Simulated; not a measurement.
Reaction (cleavage of the Zn–P bond): `[CH3][Zn][PH2]` + H₂Te → `[CH3][Zn][TeH]` + PH₃

Gas-phase electronic energies from the program, PBE0-D4/def2-TZVP geometries. CBS: MP2 limit from def2 TZ/QZ plus the TZ coupled-cluster correction, frozen cores. This one scheme is used for every species. Functionals use def2-TZVPP. HSE06 is defined as in plane-wave codes. def2 core potentials past Kr. For Te outer-core shells are correlated without core-valence functions, which leaves a few kJ/mol of doubt a bond. Scalar relativity is left out up to krypton. Each species was taken in one conformer, which may not be the lowest.

`[CH3][Zn][PH2]`:

Cartesian coordinates in Å:
```
C 1.318 0.026 1.101
Zn -0.024 0.121 -0.304
P -1.561 0.262 -1.993
H 1.929 -0.874 0.993
H 0.847 -0.001 2.087
H 1.982 0.893 1.064
H -2.581 0.685 -1.094
H -1.910 -1.112 -1.854
```

H₂Te:

Z-matrix (Å, degrees):
```
Te
H 1 1.656
H 1 1.656 2 90.4
```

`[CH3][Zn][TeH]`:

```xyz
7

C     0.604    0.864   -0.915
Zn   -0.522   -0.224    0.236
Te   -1.970   -1.619    1.709
H     0.451    1.926   -0.709
H     1.657    0.627   -0.745
H     0.374    0.676   -1.966
H    -0.595   -2.251    2.390
```

PH₃:

```xyz
4

P    -0.406    0.352   -0.220
H     0.335   -0.566   -1.011
H    -0.681   -0.615    0.782
H     0.752    0.828    0.449
```

```tsv
level	ΔE (kcal/mol)	difference from CCSD(T)/CBS
r2SCAN-D4	-16.7	1.7
B97M-V	-14.4	4.0
PBE0-D4	-17.0	1.4
HSE06-D4	-17.0	1.4
revPBE	-15.7	2.7
r2SCAN	-16.7	1.7
BHLYP	-19.0	-0.6
CAM-B3LYP	-17.3	1.1
SCS-MP2/def2-QZVPP	-19.0	-0.6
MP2/CBS(def2)	-19.6	-1.2
CCSD(T)/CBS	-18.4	0
```

Largest T1 diagnostic among the species: 0.014.

From BLYP to BHLYP (50 % exact exchange), in def2-TZVPP and without D4, ΔE moves by −2.7 kcal/mol. In def2-TZVPP, CCSD(T) changes the Hartree–Fock value by +4.7 kcal/mol (the triples alone add +0.5 kcal/mol) and MP2 by +3.5 kcal/mol.

Wall times of runs on species here (3 to 8 atoms): HSE06-D4/def2-TZVPP single point, 0.35 s on 2 threads; PBE0-D4/def2-TZVPP single point (4 runs), 0.25 to 4.5 s each on 2 to 4 threads; CCSD(T)/def2-QZVPP single point (2 runs), 3 to 10 s each on 2 threads; PBE0-D4/def2-TZVP vibrational analysis (4 runs), 1.5 s to 2.2 min each on 2 to 4 threads. They ran on Arm Neoverse V1 or Arm Neoverse V2 (where recorded). Some hosts were shared, so the times are rough. The program was a development build.
